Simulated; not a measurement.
Basis sets compared for Fe(CO)5 (FeC₅O₅). The state is a singlet with charge 0. Geometry r2SCAN-D4/def2-SVP. The program on 4 threads of Intel Xeon 6975P-C on a shared host; times are rough, and most runs start from earlier orbitals.

Cartesian coordinates in Å:
```
Fe 0.000 0.000 0.000
C -0.487 0.679 -1.590
O -0.799 1.113 -2.605
C 0.487 -0.680 1.590
O 0.798 -1.115 2.605
C -1.416 0.783 0.769
O -2.325 1.286 1.262
C 1.559 0.875 -0.103
O 2.561 1.437 -0.170
C -0.143 -1.657 -0.665
O -0.235 -2.721 -1.092
```

The 6-31G sets use Cartesian d functions. B3LYP takes the VWN-RPA correlation.

Binding counts from free atoms (Fe quintet, C triplet, O triplet) in the same basis, without a counterpoise term.

| level | functions | energy (Eh) | HOMO (eV) | LUMO (eV) | binding per atom (eV) | wall time |
| --- | --- | --- | --- | --- | --- | --- |
| PBE-D4/def2-SVP | 171 | -1829.1142 | -6.11 | -2.14 | 6.33 | 1.2 s |
| PBE-D4/def2-TZVP | 355 | -1829.9514 | -6.31 | -2.31 | 6.19 | 2.9 s |
| r2SCAN-D4/def2-TZVP | 355 | -1830.4506 | -6.49 | -2.22 | 5.83 | 4.7 s |
| B3LYP-D4/6-31G | 119 | -1830.1093 | -7.00 | -1.69 | 5.15 | 2.7 s |
| B3LYP-D4/def2-TZVP (with forces) | 355 | -1830.7478 | -7.18 | -1.56 | 5.62 | 9.5 s |
| PBE0-D4/def2-SVP | 171 | -1829.0089 | -7.27 | -1.20 | 5.74 | 1.9 s |
| PBE0-D4/def2-TZVP (with forces) | 355 | -1829.8448 | -7.41 | -1.29 | 5.66 | 12 s |

**Question.** Estimate the rows for PBE-D4/def2-TZVPD, r2SCAN-D4/def2-TZVPD, PBE0-D4/def2-TZVPD.

**Answer.** 
```csv
level,functions,energy (Eh),HOMO (eV),LUMO (eV),binding per atom (eV),wall time
PBE-D4/def2-TZVPD,433,-1829.9536,-6.35,-2.36,6.19,5.5 s
r2SCAN-D4/def2-TZVPD,433,-1830.4521,-6.52,-2.24,5.83,7.5 s
PBE0-D4/def2-TZVPD,433,-1829.8465,-7.43,-1.32,5.66,10 s
```
